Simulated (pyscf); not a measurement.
# F–C•(F)–O–SiH₃ (SMILES F[C](F)O[SiH3]), doublet

Gas-phase minimum from PySCF at ωB97X-D3(BJ)/def2-SVP, one conformer. Other isomers of F–C•(F)–O–SiH₃ were not searched in full and may lie lower. 

```xyz
8

F     -1.6289     1.1961    -0.8326
C     -0.8148     0.2787    -0.3343
F      0.4512     0.7323    -0.3457
O     -0.9588    -0.9006    -0.9329
Si     0.1092    -2.2163    -0.7628
H     -0.6388    -3.3754    -1.3014
H      0.4290    -2.3902     0.6781
H      1.3453    -1.9681    -1.5468
```
Charge 0, spin multiplicity 2.

Bonds (Å): F1–C2 1.324, C2–F3 1.345, C2–O4 1.330, O4–Si5 1.703, Si5–H6 1.481, Si5–H7 1.486, Si5–H8 1.485. Bond angles (°): F1–C2–F3 110.0, F1–C2–O4 112.2, F3–C2–O4 113.4, C2–O4–Si5 124.9, O4–Si5–H6 104.6, O4–Si5–H7 108.8, O4–Si5–H8 109.9, H6–Si5–H7 111.7, H6–Si5–H8 111.1, H7–Si5–H8 110.6.

Properties at ωB97X-D3(BJ)/def2-SVP:

```json
{
 "harmonic_wavenumbers_unscaled": "48, 123, 148, 435, 526, 653, 718, 749, 854, 957, 972, 978, 1114, 1267, 1378, 2292, 2299, 2321 cm⁻¹",
 "zero_point_energy": "25.5 kcal/mol",
 "rotational_symmetry_number": "1",
 "Entropy of this conformer at 298 K and 1 atm, rigid rotor and harmonic oscillator, modes under 100 cm⁻¹ raised to 100": "332.6 J/(mol K)",
 "dipole_moment": "2.19 D",
 "Spin expectation value S2": "0.752"
}
```

Single-point totals, which compare only within one level:

```csv
level,total energy (hartree)
ωB97X-D3(BJ)/def2-TZVP,-604.49189
PBE/def2-TZVP,-603.96304
r²SCAN/def2-TZVP,-604.26793
B3LYP-D3(BJ)/def2-TZVP,-604.46224
PBE0-D3(BJ)/def2-TZVP,-603.99623
M06-2X/def2-TZVP,-604.29487
ωB97M-D3(BJ)/def2-TZVP,-604.52818
```

The lowest mode is so soft that the shape along it may change with the basis. Soft torsions are taken as harmonic, which can shift the entropy by several J/(mol K).
